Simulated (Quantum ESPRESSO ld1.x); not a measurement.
Input file for ld1.x (Quantum ESPRESSO 7.5):

```
 &input
    atom='U',
    iswitch=1,
    rel=1,
    lsd=1,
    dft='PZ',
    config='[Ne] 3s0 3p0',
    verbosity='high',
    prefix='ld1',
    max_out_wfc=37,
    file_charge='ld1.rho',
 /
```

Standard output:

```
     Program LD1 v.7.5 starts

     --------------------------- All-electron run ----------------------------

     scalar relativistic calculation

     atomic number is 92.00
     dft =PZ   lsd =1 sic =0 latt =0  beta=0.20 tr2=1.0E-14
     Exchange-correlation= PZ
                           (   1   1   0   0   0   0   0)
     mesh =2141 r(mesh) =  99.30654 a.u. xmin = -8.00 dx = 0.00800
     1 Ry =  13.60569312 eV, c = 137.03599908

     n l     nl                  e(Ry)          e(Ha)          e(eV)
     1 0     1S 1( 1.00)   -9152.866052804   -4576.433026402-124531.0867103
     2 0     2S 1( 1.00)   -2184.483014960   -1092.241507480 -29721.4055339
     2 1     2P 1( 3.00)   -1917.317950882    -958.658975441 -26086.4396589
     3 0     3S 1( 0.00)    -902.408633003    -451.204316502 -12277.8949322
     3 1     3P 1( 0.00)    -825.085064869    -412.542532435 -11225.8541930
     1 0     1S 2( 1.00)   -9152.866052804   -4576.433026402-124531.0867103
     2 0     2S 2( 1.00)   -2184.483014960   -1092.241507480 -29721.4055339
     2 1     2P 2( 3.00)   -1917.317950882    -958.658975441 -26086.4396589
     3 0     3S 2( 0.00)    -902.408633003    -451.204316502 -12277.8949322
     3 1     3P 2( 0.00)    -825.085064869    -412.542532435 -11225.8541930

     final scf error:  5.6E-15 reached in   9 iterations

     Etot =  -36190.381826 Ry,  -18095.190913 Ha, -492395.229129 eV
     Total magnetization:    0.00 Bohr mag.

     Ekin =   45170.886344 Ry,   22585.443172 Ha,  614581.217692 eV
     Encl =  -83146.956524 Ry,  -41573.478262 Ha,-1131271.974582 eV
     Eh   =    2123.584200 Ry,    1061.792100 Ha,   28892.834941 eV
     Exc  =    -337.895845 Ry,    -168.947923 Ha,   -4597.307180 eV

     normalization and overlap integrals

     s(1S/1S) =  1.000000  <r> =   0.0136  <r2> =    0.0003  r(max) =   0.0081
     s(1S/2S) = -0.054835
     s(1S/3S) = -0.025915
     s(2S/2S) =  1.000000  <r> =   0.0565  <r2> =    0.0038  r(max) =   0.0481
     s(2S/3S) = -0.017254
     s(2P/2P) =  1.000000  <r> =   0.0525  <r2> =    0.0034  r(max) =   0.0407
     s(2P/3P) = -0.013150
     s(3S/3S) =  1.000000  <r> =   0.1362  <r2> =    0.0212  r(max) =   0.1298
     s(3P/3P) =  1.000000  <r> =   0.1369  <r2> =    0.0217  r(max) =   0.1298
     s(1S/1S) =  1.000000  <r> =   0.0136  <r2> =    0.0003  r(max) =   0.0081
     s(1S/2S) = -0.054835
     s(1S/3S) = -0.025915
     s(2S/2S) =  1.000000  <r> =   0.0565  <r2> =    0.0038  r(max) =   0.0481
     s(2S/3S) = -0.017254
     s(2P/2P) =  1.000000  <r> =   0.0525  <r2> =    0.0034  r(max) =   0.0407
     s(2P/3P) = -0.013150
     s(3S/3S) =  1.000000  <r> =   0.1362  <r2> =    0.0212  r(max) =   0.1298
     s(3P/3P) =  1.000000  <r> =   0.1369  <r2> =    0.0217  r(max) =   0.1298

     ------------------------ End of All-electron run ------------------------
```

Run on one thread of a shared host, so times are rough (Intel(R) Xeon(R) Processor @ 2.60GHz): 0.54 s of CPU time, 0.58 s wall, 9 iterations on 2141 mesh points.
